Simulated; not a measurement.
# Molecular dynamics of CH₆B₂S

Input file:

```yaml
crystal:
  periodic: [false, false, false]
  atoms:
    - { symbol: B, position_ang: [-0.762386, 1.228652, -0.124155] }
    - { symbol: C, position_ang: [-0.365649, -0.029842, 0.711564] }
    - { symbol: B, position_ang: [1.020165, -0.433326, 0.075446] }
    - { symbol: S, position_ang: [1.245536, -1.691384, -1.187771] }
    - { symbol: H, position_ang: [-1.577296, 1.145221, -1.011066] }
    - { symbol: H, position_ang: [-0.219096, 2.289268, 0.066921] }
    - { symbol: H, position_ang: [-0.147507, 0.265779, 1.755504] }
    - { symbol: H, position_ang: [-1.108344, -0.84284, 0.664469] }
    - { symbol: H, position_ang: [2.043321, 0.128047, 0.369661] }
    - { symbol: H, position_ang: [-0.045544, -2.110776, -1.317574] }
basis:
  gaussian: { orbitals: "6-31G*" }
hamiltonian:
  xc: pbe
md:
  timestep: 0.5
  n_steps: 150
  ensemble: nve
  temperature: 200.0
  initial_velocities: maxwell_boltzmann
  seed: 59741
```

Command:

```bash
$ dft run input.yaml --threads 1 --pin off --max-ram 2048MiB --backend cpu --events-out ev --progress --plain --runs-dir out
```

It starts from a relaxed structure.

Output, in part (one step line in 3, the closing report, with atoms numbered from 0):

```
md step     0: t =     0.00 fs  T =   200.0 K  F+E_penalty+E_count = -13313.55905266 eV  E_kin = 0.206816 eV  conserved = -13313.35223666 eV  (26 SCF iters)
md step     3: t =     1.50 fs  T =   166.2 K  F+E_penalty+E_count = -13313.52359019 eV  E_kin = 0.171830 eV  conserved = -13313.35176034 eV  (30 SCF iters)
md step     6: t =     3.00 fs  T =   114.1 K  F+E_penalty+E_count = -13313.46927795 eV  E_kin = 0.117986 eV  conserved = -13313.35129228 eV  (31 SCF iters)
md step     9: t =     4.50 fs  T =   100.1 K  F+E_penalty+E_count = -13313.45501663 eV  E_kin = 0.103539 eV  conserved = -13313.35147757 eV  (30 SCF iters)
md step    12: t =     6.00 fs  T =   104.5 K  F+E_penalty+E_count = -13313.46000731 eV  E_kin = 0.108112 eV  conserved = -13313.35189488 eV  (31 SCF iters)
md step    15: t =     7.50 fs  T =    79.7 K  F+E_penalty+E_count = -13313.43428494 eV  E_kin = 0.082462 eV  conserved = -13313.35182289 eV  (29 SCF iters)
md step    18: t =     9.00 fs  T =    39.6 K  F+E_penalty+E_count = -13313.39217581 eV  E_kin = 0.040953 eV  conserved = -13313.35122307 eV  (30 SCF iters)
md step    21: t =    10.50 fs  T =    52.0 K  F+E_penalty+E_count = -13313.40509575 eV  E_kin = 0.053783 eV  conserved = -13313.35131257 eV  (29 SCF iters)
md step    24: t =    12.00 fs  T =   105.6 K  F+E_penalty+E_count = -13313.46119769 eV  E_kin = 0.109198 eV  conserved = -13313.35199922 eV  (29 SCF iters)
md step    27: t =    13.50 fs  T =   123.2 K  F+E_penalty+E_count = -13313.47937567 eV  E_kin = 0.127445 eV  conserved = -13313.35193065 eV  (30 SCF iters)
md step    30: t =    15.00 fs  T =   105.9 K  F+E_penalty+E_count = -13313.46100727 eV  E_kin = 0.109517 eV  conserved = -13313.35149019 eV  (31 SCF iters)
md step    33: t =    16.50 fs  T =   103.8 K  F+E_penalty+E_count = -13313.45881003 eV  E_kin = 0.107384 eV  conserved = -13313.35142594 eV  (30 SCF iters)
md step    36: t =    18.00 fs  T =   126.6 K  F+E_penalty+E_count = -13313.48262180 eV  E_kin = 0.130912 eV  conserved = -13313.35170978 eV  (27 SCF iters)
md step    39: t =    19.50 fs  T =   139.0 K  F+E_penalty+E_count = -13313.49569132 eV  E_kin = 0.143711 eV  conserved = -13313.35198007 eV  (31 SCF iters)
md step    42: t =    21.00 fs  T =   111.5 K  F+E_penalty+E_count = -13313.46699035 eV  E_kin = 0.115259 eV  conserved = -13313.35173149 eV  (30 SCF iters)
md step    45: t =    22.50 fs  T =    77.9 K  F+E_penalty+E_count = -13313.43178361 eV  E_kin = 0.080550 eV  conserved = -13313.35123393 eV  (31 SCF iters)
md step    48: t =    24.00 fs  T =    92.5 K  F+E_penalty+E_count = -13313.44718491 eV  E_kin = 0.095643 eV  conserved = -13313.35154240 eV  (30 SCF iters)
md step    51: t =    25.50 fs  T =   121.9 K  F+E_penalty+E_count = -13313.47807225 eV  E_kin = 0.126092 eV  conserved = -13313.35198074 eV  (30 SCF iters)
md step    54: t =    27.00 fs  T =   114.2 K  F+E_penalty+E_count = -13313.46984347 eV  E_kin = 0.118102 eV  conserved = -13313.35174170 eV  (28 SCF iters)
md step    57: t =    28.50 fs  T =    92.5 K  F+E_penalty+E_count = -13313.44704526 eV  E_kin = 0.095671 eV  conserved = -13313.35137390 eV  (30 SCF iters)
md step    60: t =    30.00 fs  T =   100.3 K  F+E_penalty+E_count = -13313.45515329 eV  E_kin = 0.103712 eV  conserved = -13313.35144139 eV  (30 SCF iters)
md step    63: t =    31.50 fs  T =   129.6 K  F+E_penalty+E_count = -13313.48583845 eV  E_kin = 0.133976 eV  conserved = -13313.35186250 eV  (30 SCF iters)
md step    66: t =    33.00 fs  T =   130.2 K  F+E_penalty+E_count = -13313.48668392 eV  E_kin = 0.134647 eV  conserved = -13313.35203712 eV  (30 SCF iters)
md step    69: t =    34.50 fs  T =    87.4 K  F+E_penalty+E_count = -13313.44189804 eV  E_kin = 0.090400 eV  conserved = -13313.35149837 eV  (29 SCF iters)
md step    72: t =    36.00 fs  T =    64.5 K  F+E_penalty+E_count = -13313.41794297 eV  E_kin = 0.066692 eV  conserved = -13313.35125092 eV  (29 SCF iters)
md step    75: t =    37.50 fs  T =    87.4 K  F+E_penalty+E_count = -13313.44228504 eV  E_kin = 0.090418 eV  conserved = -13313.35186663 eV  (29 SCF iters)
md step    78: t =    39.00 fs  T =    90.3 K  F+E_penalty+E_count = -13313.44534620 eV  E_kin = 0.093400 eV  conserved = -13313.35194631 eV  (29 SCF iters)
md step    81: t =    40.50 fs  T =    60.0 K  F+E_penalty+E_count = -13313.41342354 eV  E_kin = 0.062003 eV  conserved = -13313.35142053 eV  (29 SCF iters)
md step    84: t =    42.00 fs  T =    54.5 K  F+E_penalty+E_count = -13313.40767025 eV  E_kin = 0.056400 eV  conserved = -13313.35127009 eV  (31 SCF iters)
md step    87: t =    43.50 fs  T =    93.4 K  F+E_penalty+E_count = -13313.44826744 eV  E_kin = 0.096632 eV  conserved = -13313.35163568 eV  (30 SCF iters)
md step    90: t =    45.00 fs  T =   132.5 K  F+E_penalty+E_count = -13313.48902123 eV  E_kin = 0.137030 eV  conserved = -13313.35199157 eV  (31 SCF iters)
md step    93: t =    46.50 fs  T =   130.3 K  F+E_penalty+E_count = -13313.48651181 eV  E_kin = 0.134721 eV  conserved = -13313.35179101 eV  (30 SCF iters)
md step    96: t =    48.00 fs  T =   113.4 K  F+E_penalty+E_count = -13313.46859210 eV  E_kin = 0.117271 eV  conserved = -13313.35132146 eV  (29 SCF iters)
md step    99: t =    49.50 fs  T =   132.4 K  F+E_penalty+E_count = -13313.48856255 eV  E_kin = 0.136912 eV  conserved = -13313.35165013 eV  (31 SCF iters)
md step   102: t =    51.00 fs  T =   151.6 K  F+E_penalty+E_count = -13313.50882978 eV  E_kin = 0.156740 eV  conserved = -13313.35208940 eV  (30 SCF iters)
md step   105: t =    52.50 fs  T =   121.9 K  F+E_penalty+E_count = -13313.47779456 eV  E_kin = 0.126082 eV  conserved = -13313.35171300 eV  (30 SCF iters)
md step   108: t =    54.00 fs  T =    82.0 K  F+E_penalty+E_count = -13313.43616396 eV  E_kin = 0.084826 eV  conserved = -13313.35133772 eV  (31 SCF iters)
md step   111: t =    55.50 fs  T =    76.8 K  F+E_penalty+E_count = -13313.43085126 eV  E_kin = 0.079373 eV  conserved = -13313.35147802 eV  (30 SCF iters)
md step   114: t =    57.00 fs  T =    91.5 K  F+E_penalty+E_count = -13313.44638341 eV  E_kin = 0.094614 eV  conserved = -13313.35176987 eV  (30 SCF iters)
md step   117: t =    58.50 fs  T =    90.3 K  F+E_penalty+E_count = -13313.44519470 eV  E_kin = 0.093360 eV  conserved = -13313.35183514 eV  (31 SCF iters)
md step   120: t =    60.00 fs  T =    68.5 K  F+E_penalty+E_count = -13313.42229594 eV  E_kin = 0.070800 eV  conserved = -13313.35149551 eV  (30 SCF iters)
md step   123: t =    61.50 fs  T =    67.5 K  F+E_penalty+E_count = -13313.42114923 eV  E_kin = 0.069804 eV  conserved = -13313.35134520 eV  (29 SCF iters)
md step   126: t =    63.00 fs  T =   101.6 K  F+E_penalty+E_count = -13313.45689151 eV  E_kin = 0.105052 eV  conserved = -13313.35183945 eV  (30 SCF iters)
md step   129: t =    64.50 fs  T =   117.3 K  F+E_penalty+E_count = -13313.47323683 eV  E_kin = 0.121307 eV  conserved = -13313.35192942 eV  (30 SCF iters)
md step   132: t =    66.00 fs  T =   100.9 K  F+E_penalty+E_count = -13313.45584563 eV  E_kin = 0.104295 eV  conserved = -13313.35155058 eV  (30 SCF iters)
md step   135: t =    67.50 fs  T =    92.9 K  F+E_penalty+E_count = -13313.44752894 eV  E_kin = 0.096077 eV  conserved = -13313.35145191 eV  (30 SCF iters)
md step   138: t =    69.00 fs  T =   107.6 K  F+E_penalty+E_count = -13313.46290402 eV  E_kin = 0.111283 eV  conserved = -13313.35162061 eV  (29 SCF iters)
md step   141: t =    70.50 fs  T =   124.1 K  F+E_penalty+E_count = -13313.48013531 eV  E_kin = 0.128314 eV  conserved = -13313.35182179 eV  (30 SCF iters)
md step   144: t =    72.00 fs  T =   118.1 K  F+E_penalty+E_count = -13313.47389619 eV  E_kin = 0.122108 eV  conserved = -13313.35178834 eV  (29 SCF iters)
md step   147: t =    73.50 fs  T =    98.7 K  F+E_penalty+E_count = -13313.45343697 eV  E_kin = 0.102034 eV  conserved = -13313.35140303 eV  (29 SCF iters)
md step   150: t =    75.00 fs  T =   108.9 K  F+E_penalty+E_count = -13313.46411353 eV  E_kin = 0.112629 eV  conserved = -13313.35148478 eV  (26 SCF iters)
Total energy: -13313.46414376 eV, -489.2607830932 hartree
Atom 0 at    -0.813560     1.331369     0.000621 Å, force     0.731968     0.190535    -0.021759 eV/Å
Atom 1 at    -0.380375    -0.035518     0.627888 Å, force    -0.881908    -0.201534     0.347108 eV/Å
Atom 2 at     0.979745    -0.394235    -0.012234 Å, force     0.650330     0.198626    -0.187727 eV/Å
Atom 3 at     1.283911    -1.746385    -1.171208 Å, force     1.245027     0.662253     0.161798 eV/Å
Atom 4 at    -1.727093     1.466893    -0.743968 Å, force    -0.496422    -0.115107    -0.214076 eV/Å
Atom 5 at    -0.118014     2.317454     0.170094 Å, force    -0.147216    -0.196998     0.160602 eV/Å
Atom 6 at    -0.175427     0.202411     1.706593 Å, force     0.028175    -0.203754    -0.349969 eV/Å
Atom 7 at    -1.101614    -0.875353     0.518944 Å, force    -0.031764     0.385182     0.211217 eV/Å
Atom 8 at     1.931672     0.316274     0.213057 Å, force     0.097156    -0.258101    -0.103644 eV/Å
Atom 9 at     0.073210    -2.256782    -1.264364 Å, force    -1.195346    -0.461102    -0.003550 eV/Å
Dipole moment:    -0.267611    -0.124059     0.168096 e Å
```

The run went to its last step. The conserved energy stayed within 0.12 meV per atom of its start (net change 0.075 meV per atom), so the integration is sound. Over the second half the temperature averaged 0.50 of the 200 K drawn at the start: a run that starts near a minimum puts about half its kinetic energy into the potential. A run of 0.075 ps of so small a system gives no equilibrium averages.

The same pairs are bonded in the first frame and the last. Pairs count as bonded within 1.25 times the sum of covalent radii (0.12 Å more for H–H).

Last frame:

```xyz
10
Properties=species:S:1:pos:R:3
B -0.814 1.331 0.001
C -0.380 -0.035 0.628
B 0.980 -0.394 -0.012
S 1.284 -1.746 -1.171
H -1.727 1.467 -0.744
H -0.118 2.317 0.170
H -0.175 0.202 1.707
H -1.102 -0.875 0.519
H 1.932 0.316 0.213
H 0.073 -2.257 -1.264
```

Time of the run: 2.8 min on 1 thread of Intel(R) Xeon(R) 6975P-C (Granite Rapids) (shared host), peak memory 0.13 GiB.
